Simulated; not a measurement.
Reactions of `C[Si](O)(F)S`.

Computed with an electronic-structure code on PBE0-D4/def2-TZVP structures; ΔE is electronic, products minus reactants. CCSD(T)/CBS is the MP2 limit (def2-TZVPP, def2-QZVPP) plus CCSD(T) − MP2 in def2-TZVPP, frozen cores. This one scheme is used for every species. Functionals use def2-TZVPP. def2 core potentials past Kr. For Te outer-core shells are correlated without core-valence functions, which leaves a few kJ/mol of doubt a bond. One conformer a species, not always the lowest.

```tsv
reaction	CCSD(T)/CBS(def2) (kcal/mol)
`C[Si](O)(F)S` → `O[SiH](S)CF`	65.5
`C[Si](O)(F)S` → `O[SiH](F)CS`	30.0
`C[Si](O)(F)S` + H₂ → `O[SiH](F)S` + CH₄	-4.1
`C[Si](O)(F)S` + `BN` → `BN[Si](C)(O)F` + H₂S	?
`C[Si](O)(F)S` → `OC(F)S[SiH3]`	107.0
`C[Si](O)(F)S` + H₂Te → `C[Si](O)(F)[TeH]` + H₂S	-0.1
`C[Si](O)(F)S` + `CBO[SiH2][SiH3]` → `O[Si](F)([SiH3])S` + `CBO[SiH2]C`	-0.4
`C[Si](O)(F)S` → `OC(S)[SiH2]F`	?
`C[Si](O)(F)S` → `OC(F)([SiH3])S`	126.1
`C[Si](O)(F)S` + HCl → `C[Si](O)(F)Cl` + H₂S	?
```

**Question.** Fill in the missing values. (Best estimate.)

**Answer.** Computed: `C[Si](O)(F)S` + `BN` → `BN[Si](C)(O)F` + H₂S: -0.5 kcal/mol; `C[Si](O)(F)S` → `OC(S)[SiH2]F`: +79.4 kcal/mol; `C[Si](O)(F)S` + HCl → `C[Si](O)(F)Cl` + H₂S: -12.1 kcal/mol.

Largest T1 diagnostic: 0.013, for `CBO[SiH2][SiH3]`.

Wall times of runs on species here: CCSD(T)/def2-TZVPP single point (19 runs), 0.1 s to 18 min each. They ran on 2 to 4 threads of various AMD EPYC, Arm Neoverse and Intel Xeon processors (where recorded), plus one NVIDIA H100 GPU for one of the runs. Some shared hosts and GPUs; development build.
